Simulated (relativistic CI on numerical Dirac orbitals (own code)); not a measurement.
# Calculated levels, No⁴⁵⁺

Computed by Dirac-Coulomb-Breit CI, KLI orbitals optimised for each configuration, model QED (radiative potential, 1s self-energy scaled to tabulated hydrogen-like ionisation energies), unscaled Slater integrals (own radial code, finite nucleus).

CI space (outside the closed core [Ar] 3d10): 4s2.4p6.4d10.4f11, 4s2.4p6.4d9.4f12, 4s2.4p6.4d10.4f10.5s, 4s2.4p6.4d8.4f13, 4s2.4p6.4d10.4f9.5s2, 4s2.4p6.4d10.4f10.5p, 4s2.4p5.4d10.4f12, 4s2.4p6.4d10.4f9.5s.5p, 4s2.4p6.4d10.4f10.5d, 4s2.4p6.4d9.4f11.5s, 4s2.4p6.4d10.4f9.5p2, 4s2.4p4.4d10.4f13, 4s2.4p6.4d9.4f10.5s2, 4s.4p6.4d10.4f12, 4s2.4p5.4d9.4f13, 4s2.4p6.4d10.4f10.6s, 4p6.4d10.4f13, 4s.4p6.4d9.4f13, 4s.4p5.4d10.4f13, 4s.4p6.4d10.4f11.5s, 4p6.4d10.4f12.5s, 4p6.4d10.4f12.5p. Levels of other configurations are missing.

The lowest level is 4s2.4p6.4d10.4f11 4I°_15/2, with 78 % of that term; Hund's rules for 4s2.4p6.4d10.4f11 give 4I° with J = 15/2, in agreement.

| No. | Configuration | Term | J | E (cm⁻¹) | % | jj configuration (%) |
| --- | --- | --- | --- | --- | --- | --- |
| 1 | 4s2.4p6.4d10.4f11 | 4I° | 15/2 | 0 | 78 | 4f7/2^5 (96) |
| 2 | 4s2.4p6.4d10.4f11 | 2G° | 9/2 | 41120 | 46 | 4f7/2^5 (99) |
| 3 | 4s2.4p6.4d10.4f11 | 2H° | 11/2 | 58137 | 51 | 4f7/2^5 (96) |
| 4 | 4s2.4p6.4d10.4f11 | 2P° | 3/2 | 67271 | 39 | 4f7/2^5 (99) |
| 5 | 4s2.4p6.4d10.4f11 | 2D° | 5/2 | 118843 | 59 | 4f7/2^5 (95) |
| 6 | 4s2.4p6.4d10.4f11 | 2F° | 7/2 | 146709 | 47 | 4f7/2^5 (93) |
| 7 | 4s2.4p6.4d10.4f11 | 4I° | 13/2 | 169196 | 93 | 4f5/2^5 4f7/2^6 (98) |
| 8 | 4s2.4p6.4d10.4f11 | 2H° | 9/2 | 208018 | 39 | 4f5/2^5 4f7/2^6 (99) |
| 9 | 4s2.4p6.4d10.4f11 | 4G° | 11/2 | 219136 | 42 | 4f5/2^5 4f7/2^6 (95) |
| 10 | 4s2.4p6.4d10.4f11 | 4F° | 7/2 | 222788 | 62 | 4f5/2^5 4f7/2^6 (99) |
| 11 | 4s2.4p6.4d10.4f11 | 4S° | 3/2 | 229110 | 49 | 4f5/2^5 4f7/2^6 (99) |
| 12 | 4s2.4p6.4d10.4f11 | 2K° | 15/2 | 231196 | 58 | 4f5/2^5 4f7/2^6 (94) |
| 13 | 4s2.4p6.4d10.4f11 | 4G° | 9/2 | 248454 | 70 | 4f5/2^5 4f7/2^6 (98) |
| 14 | 4s2.4p6.4d10.4f11 | 2D° | 5/2 | 255678 | 51 | 4f5/2^5 4f7/2^6 (96) |
| 15 | 4s2.4p6.4d10.4f11 | 2P° | 1/2 | 266937 | 79 | 4f5/2^5 4f7/2^6 (99) |
| 16 | 4s2.4p6.4d10.4f11 | 2I° | 13/2 | 274409 | 66 | 4f5/2^5 4f7/2^6 (98) |
| 17 | 4s2.4p6.4d10.4f11 | 2I° | 11/2 | 282399 | 47 | 4f5/2^5 4f7/2^6 (98) |
| 18 | 4s2.4p6.4d10.4f11 | 4D° | 3/2 | 289277 | 41 | 4f5/2^5 4f7/2^6 (96) |
| 19 | 4s2.4p6.4d10.4f11 | 2L° | 17/2 | 290530 | 100 | 4f5/2^5 4f7/2^6 (100) |
| 20 | 4s2.4p6.4d10.4f11 | 4D° | 7/2 | 293721 | 66 | 4f5/2^5 4f7/2^6 (94) |
| 21 | 4s2.4p6.4d10.4f11 | 4G° | 5/2 | 294173 | 35 | 4f5/2^5 4f7/2^6 (98) |
| 22 | 4s2.4p6.4d10.4f11 | 2H° | 9/2 | 333513 | 63 | 4f5/2^5 4f7/2^6 (93) |
| 23 | 4s2.4p6.4d10.4f11 | 4I° | 11/2 | 361294 | 66 | 4f5/2^4 4f7/2^7 (97) |
| 24 | 4s2.4p6.4d10.4f11 | 2G° | 7/2 | 376454 | 79 | 4f5/2^5 4f7/2^6 (82) |
| 25 | 4s2.4p6.4d10.4f11 | 4I° | 9/2 | 386967 | 41 | 4f5/2^4 4f7/2^7 (95) |
| 26 | 4s2.4p6.4d10.4f11 | 4F° | 5/2 | 418819 | 48 | 4f5/2^4 4f7/2^7 (98) |
| 27 | 4s2.4p6.4d10.4f11 | 4F° | 3/2 | 421996 | 31 | 4f5/2^4 4f7/2^7 (97) |
| 28 | 4s2.4p6.4d10.4f11 | 2G° | 7/2 | 427428 | 52 | 4f5/2^4 4f7/2^7 (87) |
| 29 | 4s2.4p6.4d10.4f11 | 2K° | 13/2 | 428826 | 60 | 4f5/2^4 4f7/2^7 (97) |
| 30 | 4s2.4p6.4d10.4f11 | 2F° | 5/2 | 457920 | 61 | 4f5/2^5 4f7/2^6 (61) |
| 31 | 4s2.4p6.4d10.4f11 | 2L° | 15/2 | 458812 | 77 | 4f5/2^4 4f7/2^7 (98) |
| 32 | 4s2.4p6.4d10.4f11 | 2D° | 3/2 | 464854 | 40 | 4f5/2^4 4f7/2^7 (96) |
| 33 | 4s2.4p6.4d10.4f11 | 2F° | 7/2 | 467335 | 50 | 4f5/2^4 4f7/2^7 (95) |
| 34 | 4s2.4p6.4d10.4f11 | 4D° | 1/2 | 471687 | 79 | 4f5/2^4 4f7/2^7 (99) |
| 35 | 4s2.4p6.4d10.4f11 | 2D° | 5/2 | 475035 | 32 | 4f5/2^4 4f7/2^7 (65) |
| 36 | 4s2.4p6.4d10.4f11 | 2H° | 11/2 | 477605 | 49 | 4f5/2^4 4f7/2^7 (99) |
| 37 | 4s2.4p6.4d10.4f11 | 2G° | 9/2 | 523952 | 65 | 4f5/2^4 4f7/2^7 (83) |
| 38 | 4s2.4p6.4d10.4f11 | 2H° | 9/2 | 571505 | 46 | 4f5/2^3 4f7/2^8 (87) |
| 39 | 4s2.4p6.4d10.4f11 | 2D° | 3/2 | 634917 | 55 | 4f5/2^3 4f7/2^8 (97) |
| 40 | 4s2.4p6.4d10.4f11 | 2F° | 7/2 | 639537 | 82 | 4f5/2^4 4f7/2^7 (96) |
| 41 | 4s2.4p6.4d10.4f11 | 2F° | 5/2 | 688091 | 61 | 4f5/2^3 4f7/2^8 (96) |
| 42 | 4f10(5I).5s | 6I | 17/2 | 2809781 | 56 | 4f7/2^4 5s (95) |
| 43 | 4f10(5I).5s | 4I | 15/2 | 2832850 | 40 | 4f7/2^4 5s (96) |
| 44 | 4f10(3G).5s | 4G | 11/2 | 2873739 | 48 | 4f7/2^4 5s (96) |
| 45 | 4f10(1D).5s | 2D | 5/2 | 2887348 | 26 | 4f7/2^4 5s (98) |

Energies count from the lowest computed level; ° marks odd parity. Percentages are summed over parent terms; the parents shown are those of the largest component, closed shells are left out there. Filled j subshells are mostly left out of the jj labels.

The mean weight of the leading LS term, summed over parents, in these 45 levels is 56 %, and that of the leading jj configuration (from the same eigenvectors) 94 %, so jj coupling describes them better and the LS labels are nominal.

At this charge energies of transitions that change n are usually good to better than 1 %, and those within a shell (Δn = 0) to a few per cent.

LS names give the leading component of a level, which can be under half, so a name can repeat, a term be missing and a line seem to break the LS rules.

The run behind this took 20 s (wall time) on one thread (processor not recorded).
